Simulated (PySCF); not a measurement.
# Ionisation energy of Pu⁶⁹⁺ by level of theory

Pu⁶⁹⁺ [Ar] 3d7 (4F) → Pu⁷⁰⁺ [Ar] 3d6 (5D), as a difference of total energies. All numbers are calculated (PySCF 2.14, the spin-free X2C one-electron Hamiltonian (Gaussian nucleus), in an uncontracted even-tempered set (17 s from 21 bohr⁻², ratio 2.5; 13 p from 28 bohr⁻², ratio 2.5; 7 d from 28 bohr⁻², ratio 2.5; 4 f from 110 bohr⁻², ratio 2.7; 3 g from 160 bohr⁻², ratio 2.7)). Correlated levels: outer shells: [Ne] frozen; virtual orbitals above 40 to 60 times the deepest correlated orbital energy dropped. The calculations carry no spin-orbit coupling.

```
                method  ionisation energy (eV)
                   UHF                  8438.5
                   LDA                  8436.0
                   PBE                  8438.1
                  PBE0                  8438.7
                r2SCAN                  8441.0
                M06-2X                  8437.8
                PBEsol                  8436.6
    MP2 (outer shells)                  8439.6
SCS-MP2 (outer shells)                  8439.8
```

Spin-orbit coupling is strong in these open shells (close to jj coupling). The scalar numbers leave it out and a first-order estimate fails, so it can dominate the gap to the real levels.

Breit and QED terms and the two-electron picture change are absent.

For comparison: 8360 ± 50 eV (theoretical estimate listed by NIST; NIST Atomic Spectra Database, ionization energies).
